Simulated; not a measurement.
This geometry of CH6BN + ClH (11 atoms, charge 0, multiplicity 1) is a first-order saddle point.

These are results of RKS r2SCAN-D4/def2-SVP, not measurements.

```xyz
11
Properties=species:S:1:pos:R:3
B -0.004 0.058 0.160
N 0.046 0.045 1.667
H -0.726 -0.387 2.171
H 0.942 -0.152 2.112
C 1.341 0.016 -0.626
H 1.620 -1.048 -0.766
H 1.252 0.453 -1.630
H 2.174 0.510 -0.101
H -1.078 -0.207 -0.315
Cl -0.368 2.553 0.614
H -0.145 1.320 1.549
```

(1) Which two structures does it join? (They come from a converged band through this point; their orientation in space is the band's.)

(2) How far does it lie above each of them?

Answers

(1) Bonds broken: Cl10–H11. Bonds formed: B1–Cl10, N2–H11. CH6BN + ClH becomes CH7BClN.

First end point:

```xyz
11
Properties=species:S:1:pos:R:3
B 0.081 -0.322 0.212
N 0.068 -0.152 1.612
H -0.743 -0.356 2.187
H 0.914 0.006 2.153
C 1.383 -0.107 -0.629
H 1.587 -0.990 -1.258
H 1.229 0.727 -1.337
H 2.284 0.114 -0.034
H -0.976 -0.610 -0.306
Cl -0.474 3.055 0.960
H -0.298 1.797 1.275
```

Last end point:

```xyz
11
Properties=species:S:1:pos:R:3
B -0.010 0.602 0.095
N -0.029 0.138 1.671
H -0.084 -0.879 1.769
H 0.819 0.466 2.143
C 1.311 0.006 -0.578
H 1.324 -1.100 -0.586
H 1.373 0.325 -1.631
H 2.240 0.354 -0.090
H -1.075 0.215 -0.359
Cl 0.014 2.478 0.248
H -0.828 0.558 2.153
```

(2) 0.48 eV above the first and 1.07 eV above the second. This is the barrier of this one path; another mechanism may lie lower. The orbitals stay closed-shell, which can raise the energy where a bond breaks towards radicals; this wasn't checked here.

Time of the run: 98 s on 4 threads of Arm Neoverse V1, with other jobs on the host, peak memory 0.16 GiB.
